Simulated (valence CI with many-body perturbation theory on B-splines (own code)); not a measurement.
## Missing levels of Og XV

Level of theory: configuration interaction combined with many-body perturbation theory (CI+MBPT): four valence electrons over a frozen Dirac-Fock core [Rn] 5f14, a basis of 7 s, 7 p, 8 d, 6 f, 4 g, 1 h functions for each j, with the one-electron correlation potential Σ1 (screened to all orders), the two-electron term Σ2, the three-electron term Σ3, Breit, model QED; selected single and double excitations, second order for the rest, scaled by the run's own slope (own B-spline code, finite nucleus).

No measured spectrum was set against this ion. As an estimate, terms of the open shell hold to 2 to 4 % of their energy, and close levels can change places. Excitations out of the core, of the other parity, are not computed and may begin above about 50.9 eV (a cautious bound); beyond it only levels of the ground parity were kept, without lifetimes. The start configuration was taken from a lighter ion of the sequence.

| Level | E (eV) |
| --- | --- |
| (6d3/2^4) J=0 | 0.000 |
| (6d3/2^3 6d5/2) J=1 | 7.674 |
| (6d3/2^3 6d5/2) J=4 | 9.696 |
| (6d3/2^3 6d5/2) J=2 | ? |
| (6d3/2^3 6d5/2) J=3 | ? |
| (6d3/2^2 6d5/2^2) J=0 [a] | 16.807 |
| (6d3/2^2 6d5/2^2) J=2 [a] | 16.833 |
| (6d3/2^2 6d5/2^2) J=4 [a] | ? |
| (6d3/2^2 6d5/2^2) J=3 [a] | 17.467 |
| (6d3/2^2 6d5/2^2) J=5 | 18.255 |
| (6d3/2^2 6d5/2^2) J=1 | 18.619 |
| (6d3/2^2 6d5/2^2) J=6 | ? |
| (6d3/2^2 6d5/2^2) J=3 [b] | 19.274 |
| (6d3/2^2 6d5/2^2) J=2 [b] | ? |
| (6d3/2^2 6d5/2^2) J=4 [b] | 19.510 |
| (6d3/2^2 6d5/2^2) J=2 [c] | 21.366 |
| (6d3/2^2 6d5/2^2) J=4 [c] | ? |
| (6d3/2^2 6d5/2^2) J=2 [d] | 23.712 |
| (6d3/2^2 6d5/2^2) J=0 [b] | 25.814 |
| (6d3/2 6d5/2^3) J=4 [a] | 26.543 |

Levels are named by their leading jj configuration (3d3/2^4 stands for four electrons in 3d with j = 3/2), which in mixed levels can hold well under half, so a name can repeat and another be missing. Letters in brackets count levels of one name in rising energy.

(1) The levels stand in rising order. What does the calculation give for the missing energies?

Answers

(1) (6d3/2^3 6d5/2) J=2 9.815; (6d3/2^3 6d5/2) J=3 10.373; (6d3/2^2 6d5/2^2) J=4 [a] 17.334; (6d3/2^2 6d5/2^2) J=6 18.856; (6d3/2^2 6d5/2^2) J=2 [b] 19.467; (6d3/2^2 6d5/2^2) J=4 [c] 22.064.

Run time: the run behind this took 6.5 min of wall time on one thread of Intel Xeon at 2.3 GHz. The host was shared, so the time is rough.
